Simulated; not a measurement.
Harmonic frequencies (cm⁻¹) at PBE0-D4/def2-TZVP from the program: 59, 84, 101, 131, 153, 163, 175, 187, 209, 229, 268, 275, 298, 324, 485, 569, 678, 690, 693, 1051, 1127, 1129, 1367, 1455, 1482, 1508, 2997, 3043, 3092, 3564, 3994, 4004, 4008.

Each molecule was computed in one conformer, which needn't be the lowest.

(1) Which molecule is it?
A. `C#[C][Zr]([C]#C)([C]#C)[C]#C`
B. `C[O][Zr]([OH])([F])[Se]C`
C. `CC[O][Zr]([OH])([F])[Cl]`
D. `C[NH][Zr]([OH])([OH])[OH]`

Answers

(1) D.

Wall times of runs on species here: PBE0-D4/def2-TZVP vibrational analysis (4 runs), 82 s to 2.8 min each. They ran on 2 to 8 threads of AMD EPYC 7R13 or Arm Neoverse V2 (where recorded), plus one NVIDIA H100 GPU for 3 of the runs. Some shared hosts and GPUs; development build.
